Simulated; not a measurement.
Consider the ligand exchange at a Zn–O bond: `[OH][Zn][O][SiH3]` + CH₃SH → `C[S][Zn][OH]` + `O[SiH3]`.

Gas-phase electronic energies from the program, PBE0-D4/def2-TZVP geometries. CCSD(T)/CBS is the MP2 limit (def2-TZVPP, def2-QZVPP) plus CCSD(T) − MP2 in def2-TZVPP, frozen cores. This one scheme is used for every species. Functionals use def2-TZVPP. B3LYP here is the variant with VWN-RPA as its local correlation; programs differ in this. Scalar relativity is left out up to krypton. One conformer a species, not always the lowest.

`[OH][Zn][O][SiH3]`:

```xyz
8

O     0.375   -3.206    0.428
Zn    0.139   -1.534   -0.073
O    -0.217    0.071   -0.689
Si   -0.339    1.628   -0.250
H     1.178   -3.372    0.926
H    -0.811    2.429   -1.411
H    -1.302    1.810    0.875
H     0.977    2.174    0.195
```

CH₃SH:

Cartesian coordinates in Å:
```
C 0.233 -0.430 0.048
S -0.884 0.895 0.557
H -0.099 -0.900 -0.876
H 0.206 -1.173 0.845
H 1.257 -0.071 -0.057
H -0.713 1.678 -0.518
```

`C[S][Zn][OH]`:

Cartesian coordinates in Å:
```
C -1.244 0.907 0.595
S 0.082 0.017 1.476
Zn 1.128 -0.954 -0.129
O 1.932 -1.854 -1.431
H -1.824 1.421 1.362
H -0.845 1.651 -0.093
H -1.905 0.225 0.063
H 2.676 -1.412 -1.843
```

`O[SiH3]`:

```xyz
6

O     0.503   -0.986   -0.647
Si   -0.066    0.220    0.322
H     0.252   -0.973   -1.571
H     0.390    1.559   -0.143
H     0.475   -0.054    1.672
H    -1.554    0.234    0.366
```

(1) Is it downhill or uphill in electronic energy at CCSD(T)/CBS, and by how much? (Best estimate.)

(2) What do these levels give: r2SCAN-D4, B3LYP-D4, ωB97X-V, ωB97M-V, r2SCAN, PBE0, HF/def2-TZVPP, SCS-MP2/def2-TZVPP, CCSD/def2-TZVPP, CCSD(T)/def2-TZVPP, HF/def2-QZVPP, MP2/def2-QZVPP? (Estimate.)

Largest T1 diagnostic among the species: 0.016.

## Answers

(1) The calculation gave: Downhill: ΔE = -5.9 kcal/mol.

(2) The calculation gave: r2SCAN-D4 -7.0, B3LYP-D4 -6.3, ωB97X-V -5.4, ωB97M-V -6.5, r2SCAN -7.0, PBE0 -7.9, HF/def2-TZVPP -3.9, SCS-MP2/def2-TZVPP -3.5, CCSD/def2-TZVPP -3.8, CCSD(T)/def2-TZVPP -4.2, HF/def2-QZVPP -3.3, MP2/def2-QZVPP -5.5 kcal/mol.

Wall-clock times of runs on species here (6 to 8 atoms): PBE0-D4/def2-TZVPP single point (4 runs), 0.35 to 2 s each on 2 to 4 threads; r2SCAN-D4/def2-TZVPP single point (4 runs), 0.65 to 3 s each on 2 to 4 threads; B97M-V/def2-TZVPP single point (3 runs), 0.9 to 5.5 s each on 2 to 4 threads; MP2/def2-QZVPP single point, 4.3 s on 2 threads; CCSD(T)/def2-QZVPP single point, 14 s on 4 threads; PBE0-D4/def2-TZVP vibrational analysis (3 runs), 7.5 to 68 s each on 2 to 4 threads. They ran on various Arm Neoverse and Intel Xeon processors (where recorded). Some hosts were shared, and the program was a development build.
